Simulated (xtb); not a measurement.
xtb input (GFN2-xTB):

```bash
xtb mol.xyz --gfn 2 --sp --chrg 0 --uhf 0
```
mol.xyz:
```
12

C     -2.26988681    -0.09702818    -0.04211232
C     -0.78505281    -0.16716999     0.11031537
C     -0.05456739    -0.98901595     0.92118721
C      1.35086930    -0.78860325     0.81609712
C      1.67499178     0.18757973    -0.07732554
S      0.26626179     0.86857042    -0.79622816
H     -2.65873567     0.88955254     0.21978975
H     -2.74182066    -0.82854220     0.61398383
H     -2.58350762    -0.31225602    -1.06605402
H     -0.51183624    -1.71810334     1.57587329
H      2.08416424    -1.34648794     1.38042302
H      2.65342293     0.54413595    -0.35333640
```

End of the output:

```
         :::::::::::::::::::::::::::::::::::::::::::::::::::::
         ::                     SUMMARY                     ::
         :::::::::::::::::::::::::::::::::::::::::::::::::::::
         :: total energy             -16.987696886905 Eh    ::
         :: gradient norm              0.015134996955 Eh/a0 ::
         :: HOMO-LUMO gap              3.906914862080 eV    ::
         ::.................................................::
         :: SCC energy               -17.243077668712 Eh    ::
         :: -> isotropic ES            0.002002770271 Eh    ::
         :: -> anisotropic ES          0.001955869432 Eh    ::
         :: -> anisotropic XC          0.009782340269 Eh    ::
         :: -> dispersion             -0.008781868546 Eh    ::
         :: repulsion energy           0.255380781807 Eh    ::
         :: add. restraining           0.000000000000 Eh    ::
         :: total charge               0.000000000000 e     ::
         :::::::::::::::::::::::::::::::::::::::::::::::::::::

           -------------------------------------------------
          |                Property Printout                |
           -------------------------------------------------

    * Orbital Energies and Occupations

         #    Occupation            Energy/Eh            Energy/eV
      -------------------------------------------------------------
         1        2.0000           -0.7233651             -19.6838
       ...           ...                  ...                  ...
         4        2.0000           -0.5943674             -16.1736
         5        2.0000           -0.5587391             -15.2041
         6        2.0000           -0.5468721             -14.8811
         7        2.0000           -0.5237465             -14.2519
         8        2.0000           -0.4998667             -13.6021
         9        2.0000           -0.4916824             -13.3794
        10        2.0000           -0.4673309             -12.7167
        11        2.0000           -0.4633811             -12.6092
        12        2.0000           -0.4603900             -12.5278
        13        2.0000           -0.4478087             -12.1855
        14        2.0000           -0.4416378             -12.0176
        15        2.0000           -0.3896692             -10.6034
        16        2.0000           -0.3803188             -10.3490 (HOMO)
        17                         -0.2367424              -6.4421 (LUMO)
        18                         -0.1936754              -5.2702
        19                         -0.1637572              -4.4561
        20                         -0.1141692              -3.1067
        21                          0.0006804               0.0185
        22                          0.0310922               0.8461
        23                          0.0395945               1.0774
        24                          0.1047896               2.8515
        25                          0.1422281               3.8702
        26                          0.1669318               4.5424
        27                          0.1963992               5.3443
       ...                                ...                  ...
        35                          0.6915562              18.8182
      -------------------------------------------------------------
                  HL-Gap            0.1435765 Eh            3.9069 eV
             Fermi-level           -0.3085306 Eh           -8.3955 eV

     #   Z          covCN         q      C6AA      α(0)
     1   6 C        3.771    -0.105    22.541     6.766
     2   6 C        2.974     0.026    27.412     8.588
     3   6 C        3.124    -0.058    29.248     8.856
     4   6 C        3.111    -0.046    28.989     8.821
     5   6 C        2.930    -0.024    28.594     8.769
     6  16 S        2.347    -0.047   143.003    20.127
     7   1 H        0.924     0.052     2.293     2.368
     8   1 H        0.925     0.048     2.347     2.396
     9   1 H        0.924     0.052     2.293     2.368
    10   1 H        0.925     0.030     2.583     2.513
    11   1 H        0.926     0.032     2.559     2.502
    12   1 H        0.926     0.039     2.458     2.452

 Mol. C6AA /au·bohr⁶  :       2243.147060
 Mol. C8AA /au·bohr⁸  :      65706.843679
 Mol. α(0) /au        :         76.524681

Wiberg/Mayer (AO) data.
largest (>0.10) Wiberg bond orders for each atom

 ---------------------------------------------------------------------------
     #   Z sym  total        # sym  WBO       # sym  WBO       # sym  WBO
 ---------------------------------------------------------------------------
     1   6 C    3.996 --     2 C    1.037     8 H    0.981     9 H    0.971
                             7 H    0.971
     2   6 C    3.951 --     3 C    1.605     6 S    1.163     1 C    1.037
                             5 C    0.116
     3   6 C    3.984 --     2 C    1.605     4 C    1.264    10 H    0.965
     4   6 C    3.988 --     5 C    1.636     3 C    1.264    11 H    0.966
     5   6 C    3.946 --     4 C    1.636     6 S    1.183    12 H    0.971
                             2 C    0.116
     6  16 S    2.600 --     5 C    1.183     2 C    1.163
     7   1 H    0.997 --     1 C    0.971
     8   1 H    0.997 --     1 C    0.981
     9   1 H    0.997 --     1 C    0.971
    10   1 H    0.999 --     3 C    0.965
    11   1 H    0.999 --     4 C    0.966
    12   1 H    0.998 --     5 C    0.971
 ---------------------------------------------------------------------------

Topologies differ in total number of bonds
Writing topology from bond orders to xtbtopo.mol

molecular dipole:
                 x           y           z       tot (Debye)
 q only:       -0.270      -0.054       0.035
   full:       -0.200      -0.255       0.227       1.006
molecular quadrupole (traceless):
                xx          xy          yy          xz          yz          zz
 q only:        2.527       0.156      -1.250       0.087      -0.166      -1.277
  q+dip:        4.093       0.329      -1.978       0.105      -0.898      -2.114
   full:        3.996       0.325      -1.986       0.051      -0.053      -2.010

           -------------------------------------------------
          | TOTAL ENERGY              -16.987696886905 Eh   |
Note: The following floating-point exceptions are signalling: IEEE_UNDERFLOW_FLAG IEEE_DENORMAL
normal termination of xtb
          | GRADIENT NORM               0.015134996955 Eh/α |
          | HOMO-LUMO GAP               3.906914862080 eV   |
           -------------------------------------------------

------------------------------------------------------------------------
------------------------------------------------------------------------
 total:
 SCF:
```
